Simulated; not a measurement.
A single point on C$_{2}$H$_{9}$NSSi, SMILES `C[Si](C)(N)S`.

```yaml
crystal:
  periodic: [false, false, false]
  atoms:
    - {symbol: C, position_ang: [-1.691359, 0.286772, 0.111103]}
    - {symbol: Si, position_ang: [0.148197, 0.184035, -0.159985]}
    - {symbol: C, position_ang: [0.890696, -1.336286, 0.617952]}
    - {symbol: N, position_ang: [0.885669, 1.573016, 0.528985]}
    - {symbol: S, position_ang: [0.555889, 0.168565, -2.287572]}
    - {symbol: H, position_ang: [-1.923435, 0.273388, 1.179350]}
    - {symbol: H, position_ang: [-2.202739, -0.554679, -0.362721]}
    - {symbol: H, position_ang: [-2.097540, 1.204221, -0.321366]}
    - {symbol: H, position_ang: [0.677290, -1.362249, 1.689884]}
    - {symbol: H, position_ang: [1.974188, -1.354922, 0.478712]}
    - {symbol: H, position_ang: [0.485084, -2.243851, 0.164266]}
    - {symbol: H, position_ang: [0.506264, 2.485346, 0.329961]}
    - {symbol: H, position_ang: [1.889901, 1.617889, 0.602066]}
    - {symbol: H, position_ang: [-0.111003, -0.970345, -2.541834]}
basis:
  gaussian: {orbitals: def2-QZVPP}
correlation: {method: mp2}
```

```sh
$ dft run in.yaml --threads 4 --pin off --events-out ev --progress --plain --max-ram 10444MiB
```

Output, abridged:

```
Functional definition: HF
3409 factors; integrals over basis functions are off by at most 1.0e-3 eV
mean field evaluation 1: about -22364.6707 eV, gradient 4.8e1 eV
mean field evaluation 2: about -22364.8036 eV, gradient 4.8e1 eV
mean field evaluation 4: about -22370.1779 eV, gradient 4.3e0 eV
mean field evaluation 8: about -22370.2577 eV, gradient 2.9e-1 eV
mean field evaluation 16: about -22370.2583 eV, gradient 1.8e-6 eV
mean field -22370.25825617 eV, -822.0918278085 hartree, gradient 1.8e-6 eV, S^2 0.000000; 0 other end points of the search recorded, 0 dependent functions left out
13 core orbitals not correlated: weight in the atoms' cores, before any rotation towards them, 1.000 or more for the frozen orbitals, at most 0.000 for the correlated occupied ones
reference -22370.25825617 eV, -822.0918278085 hartree; 16, 16 occupied and 552, 552 virtual orbitals, 3409 factors
second order -25.55690507 eV of doubles, -0.00000000 eV of singles
Total energy: -22395.81516123 eV, -823.0310267465 hartree
```

Hardware: 4 threads of an Arm Neoverse V1 on a shared host. Wall time 38 s, peak host memory 4.7 GiB.
